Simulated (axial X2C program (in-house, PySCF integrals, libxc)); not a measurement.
**LvO with a deliberately poor setting**

Computed with an axial X2C code built on PySCF integrals.

Input:
```json
{"zs": [116, 8], "q": 0, "bas": ["dyall-v2z", "dyall-v2z"], "levels": ["PBE0", "HF", "BP86", "TPSS"], "cc": false, "r0": 2.32, "npts": 10, "nst": 2, "ntry": 6, "opt": {"auxb": 4.0}}
```
```bash
python so2c.py task.json out
```

Keys: zs atomic numbers; q charge; bas basis sets; levels methods; cc coupled cluster on or off; r0 starting distance in Å; npts points on the curve; nst determinants followed; ntry starts of the search; auxb ratio of fitting exponents. HF also brings MP2.

**Question.** One numerical setting was spoiled on purpose. Which, and what came out?

**Answer.** Density fitting set too sparse. States: spin-free M_S = 1, Λ = 0; 2c Ω = 0. The apparent results, which are not to be taken for properties of LvO:

```tsv
Hamiltonian	level	points converged	Re (Å)	ωe (cm⁻¹)	De (eV)	curve-fit residual (μEh)
spin-free	PBE0	10 of 10	2.043	683	3.00	0.01
spin-free	HF	10 of 10	1.974	1057	0.08	230
spin-free	MP2	10 of 10	2.137	965	4.08	920
spin-free	BP86	10 of 10	2.095	624	3.74	0.37
spin-free	TPSS	10 of 10	2.089	635	3.42	0.18
2c	PBE0	10 of 10	2.135	593	2.52	0.13
2c	HF	10 of 10	2.065	627	-0.74	7.2
2c	MP2	10 of 10	2.069	895	3.48	43
2c	BP86	10 of 10	2.191	535	3.32	0.33
2c	TPSS	10 of 10	2.183	548	3.04	0.16
```

Time and hardware: 11 timed runs behind this (inputs of 2 atoms) took 2.7 to 31 s of wall time each (median 4.1 s), on one thread of Intel Xeon at 2.3 GHz. The hosts were shared, so the times are rough.
